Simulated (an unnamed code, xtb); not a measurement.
One start relaxed at several levels (xtb for GFN2-xTB, else the unnamed code in def2-TZVP; the unnamed code runs restricted): CrO2F2, start shape: tetrahedral.

```xyz
5

Cr     0.0036     0.0261    -0.0041
O      0.5781     1.2439     1.2777
O     -0.2804     0.9097    -1.6149
F     -1.6819    -0.8121     0.5930
F      1.3805    -1.3677    -0.2517
```
Charge 0, spin multiplicity 1.

Bonds are judged by distance (1.2 times the sum of covalent radii, 1.32 for bridging hydrogen, 1.5 where pieces are held stiffly; atoms across a flat four-ring of two O, N, S or halogen bridges, and doubly bridged s-block atoms, are not joined).

| level | first stationary point | lowering from it (kcal/mol) | final structure | point group | Cr–F bonds (Å) | Cr–O bonds (Å) | lowest mode (cm⁻¹) | rough cost (core-s, shared machine) |
|---|---|---|---|---|---|---|---|---|
| GFN2-xTB | minimum | 0.0 | same bonds, tetrahedral | C2v | 1.671 | 1.548 | 217 | - |
| PBE0-D3(BJ) | minimum | 0.0 | same bonds, tetrahedral | C2v | … | … | … | 70 |

Problem. Estimate the withheld PBE0-D3(BJ) entries.

Solution. 
- PBE0-D3(BJ), Cr–F bonds (Å): 1.699
- PBE0-D3(BJ), Cr–O bonds (Å): 1.535
- PBE0-D3(BJ), lowest mode (cm⁻¹): 228
